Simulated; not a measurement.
The numbers below are computed, except where a source is named.
The astatine ion At4+, 81 electrons, occupied as [Xe] 4f14 5d10 6s1.75 6p1 7s0.25 (fractional occupations, a model configuration). Level of theory: scalar-relativistic Kohn-Sham, r2SCAN, spin-unpolarised, spherical densities, finite nucleus; meta-GGA in the generalised Kohn-Sham scheme; Fermi nuclear charge, rms radius 5.5391 fm (a radial shooting solver on a logarithmic mesh with Libxc functionals).

Local quantities along the radius. ELF = 1/(1 + alpha^2) is the electron localisation function; alpha = (tau - tau_W)/tau_unif compares the Pauli kinetic energy density with that of the uniform gas. tau is taken from the large components.

r (bohr),ELF,alpha
0.0005918,1.000,0.01946
0.0008085,1.000,0.02077
0.001105,0.999,0.02283
0.001509,0.999,0.02603
0.002078,0.999,0.03130
0.002839,0.998,0.03989
0.003878,0.997,0.05506
0.005299,0.993,0.08420
0.007239,0.979,0.1463
0.009889,0.921,0.2931
0.01351,0.704,0.6484
0.01861,0.386,1.261
0.02542,0.371,1.301
0.03472,0.626,0.7737
0.04744,0.741,0.5909
0.06481,0.532,0.9381
0.08854,0.357,1.341
0.121,0.641,0.7477
0.1666,0.635,0.7582
0.2276,0.289,1.567
0.3109,0.634,0.7603
0.4247,0.665,0.7093
0.5802,0.320,1.457
0.7927,0.569,0.8707
1.083,0.638,0.7532
1.491,0.402,1.219
2.037,0.327,1.436
2.783,0.107,2.896
3.803,0.027,6.039
5.195,0.159,2.304
7.097,0.274,1.627

On this mesh the ELF has minima near r = 0.022, 0.089, 0.23, 0.58, 3.8 bohr, which separate the shells, and maxima near 0.047 (0.74), 0.14 (0.71), 0.36 (0.72), 0.93 (0.67).

The run behind this needed 0.14 s (wall time) on one thread of Arm Neoverse V2. The host was shared, so the time is rough.
